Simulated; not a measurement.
Series AlEt2X: PBE-D4/def2-SVP single points on relaxed structures, gas phase. Binding counts from free atoms in the multiplicity of their measured ground term, without zero-point energy. The structures are stationary points that may keep the symmetry of their start.

(1) Estimate the order by LUMO (eV), lowest first.
A. AlEt2(OiPr) (C7H17AlO) (singlet)
B. AlEt2(SiH3) (C4H13AlSi) (singlet)
C. AlEt2Me (C5H13Al) (singlet)

(1) B (-2.12), C (-1.26), A (-0.69).

In full:

| species | atoms | state | geometry | HOMO (eV) | LUMO (eV) | gap (eV) | binding per atom (eV) | point group (within 0.1 Å) |
| --- | --- | --- | --- | --- | --- | --- | --- | --- |
| AlEt2(SiH3) (C4H13AlSi) | 19 | singlet | PBE-D4/def2-SVP | -5.87 | -2.12 | 3.75 | 3.74 | – |
| AlEt2Me (C5H13Al) | 19 | singlet | PBE0-D4/def2-SVP | -5.59 | -1.26 | 4.32 | 3.96 | – |
| AlEt2(OiPr) (C7H17AlO) | 26 | singlet | PBE-D4/def2-SVP | -5.54 | -0.69 | 4.85 | 4.15 | – |
| AlEt2(iBu) (C8H19Al) | 28 | singlet | PBE-D4/def2-SVP | -5.55 | -1.31 | 4.24 | 4.10 | – |

The gap (eV) runs from 3.75 (AlEt2(SiH3)) to 4.85 (AlEt2(OiPr)).

Run times: 12 of the runs behind this (inputs of 19 to 28 atoms) needed 2 to 74 s of wall time each (median 9.8 s), on one NVIDIA H100 GPU, with 2 threads of AMD EPYC 7R13. The hosts and some GPUs were shared with other jobs. The program was a development build.
